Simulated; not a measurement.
A set of 12 reactions (ligand exchange), with CCSD(T)/CBS values in kJ/mol:

| reaction | ΔE |
| --- | --- |
| `B[SiH2]CB[SiH3]` + `C[SeH]` → `C[Se]B[SiH3]` + `B[SiH2]C` | -44.5 |
| `[CH3][In]([CH3])[NH2]` + `O[SiH3]` → `[CH3][In]([NH2])[O][SiH3]` + CH₄ | -89.4 |
| `[AlH2][NH][SiH2][GeH3]` + `N[SiH3]` → `[SiH3][NH][GeH3]` + `[AlH2][NH][SiH3]` | 5.4 |
| `[SiH3]BCBr` + HCl → `[SiH3]BCl` + `CBr` | -66.0 |
| `[BH2][Al]([CH3])[CH2]C` + H–F → `C[CH2][Al]([CH3])[F]` + BH₃ | -224.6 |
| `B[Si](O)(F)F` + CH₃OH → `B[Si](O)(F)OC` + H–F | 39.1 |
| `[OH][Al]([Cl])[O][SiH3]` + H–F → `[OH][Al]([F])[Cl]` + `O[SiH3]` | -19.5 |
| `C[SiH](C)I` + `S[SiH2]Cl` → `C[SiH](C)S[SiH2]Cl` + HI | 23.7 |
| `F[Si]1(Cl)CO1` + H₂Se → `F[Si]1([SeH])CO1` + HCl | 27.9 |
| `[NH2][GeH2][SiH2]F` + NH₃ → `N[SiH2][GeH2][NH2]` + H–F | 79.0 |
| `C[O][MgH]` + `O[SiH3]` → `[MgH][O][SiH3]` + CH₃OH | -39.9 |
| `[K][I]` + HCl → `[Cl][K]` + HI | 32.7 |

Calculated with an electronic-structure code (gas phase, PBE0-D4/def2-TZVP geometries, no zero-point term in ΔE). CBS: MP2 limit from def2 TZ/QZ plus the TZ coupled-cluster correction, frozen cores. This one scheme is used for every species. DFT in def2-TZVPP. B3LYP here is the variant with VWN-RPA as its local correlation; programs differ in this. def2 core potentials past Kr. For Br, Ge, I, In, K, Mg, Se outer-core shells are correlated without core-valence functions, which leaves a few kJ/mol of doubt a bond. Scalar relativity is left out up to krypton. One conformer a species, not always the lowest. Close contacts that the SMILES don't draw, and that count in the energies: H···B 1.28 Å in `B[SiH2]CB[SiH3]`; Br···B 2.29 Å in `[SiH3]BCBr`.

Question: Give the mean, mean absolute and largest difference (level minus CCSD(T)/CBS, kJ/mol) for: PBE-D4, PBE0-D4, ωB97X-V, ωB97M-V, PBE0, B3LYP, HF/def2-TZVPP, SCS-MP2/def2-TZVPP, CCSD/def2-TZVPP, CCSD(T)/def2-TZVPP, HF/def2-QZVPP, MP2/def2-QZVPP, SCS-MP2/def2-QZVPP, CCSD/CBS(def2). (An estimate is asked.)

Answer: The calculation gave: 
| level | mean | mean absolute | largest |
| --- | --- | --- | --- |
| PBE-D4 | 5.7 | 9.0 | 40.0 |
| PBE0-D4 | 5.1 | 6.8 | 31.5 |
| ωB97X-V | 0.3 | 3.8 | -8.6 |
| ωB97M-V | 1.9 | 4.9 | 17.4 |
| PBE0 | 5.4 | 7.1 | 24.2 |
| B3LYP | -0.9 | 8.5 | -19.1 |
| HF/def2-TZVPP | -8.2 | 20.6 | -89.5 |
| SCS-MP2/def2-TZVPP | -2.4 | 4.9 | -13.3 |
| CCSD/def2-TZVPP | -1.0 | 4.1 | -15.1 |
| CCSD(T)/def2-TZVPP | -0.2 | 2.1 | 5.3 |
| HF/def2-QZVPP | -8.4 | 20.9 | -88.2 |
| MP2/def2-QZVPP | 0.2 | 3.5 | 10.2 |
| SCS-MP2/def2-QZVPP | -2.4 | 4.7 | -12.5 |
| CCSD/CBS(def2) | -0.8 | 2.6 | -11.9 |

The largest T1 diagnostic in the set is 0.014, for `B[SiH2]CB[SiH3]` (customary mark 0.02).

CCSD(T)/CBS is a level of theory with its own doubt, and the functionals carry their triple-zeta basis error, so these figures describe this set and don't rank the functionals.

Wall-clock times of runs on species here (2 to 15 atoms): PBE-D4/def2-TZVPP single point (39 runs), 0.2 to 11 s each on 2 to 4 threads, plus one NVIDIA H100 GPU for 2 of the runs; B97M-V/def2-TZVPP single point (32 runs), 0.45 to 12 s each on 2 to 4 threads, plus one NVIDIA H100 GPU for one of the runs; MP2/def2-QZVPP single point (26 runs), 3.4 to 34 s each on 2 to 4 threads, plus one NVIDIA H100 GPU for 2 of the runs; PBE0-D4/def2-TZVP vibrational analysis (32 runs), 1.2 s to 3.3 min each on 2 to 4 threads, plus one NVIDIA H100 GPU for one of the runs. They ran on various AMD EPYC, Arm Neoverse and Intel Xeon processors (where recorded). Some hosts and some GPUs were shared with other jobs. The program was a development build.
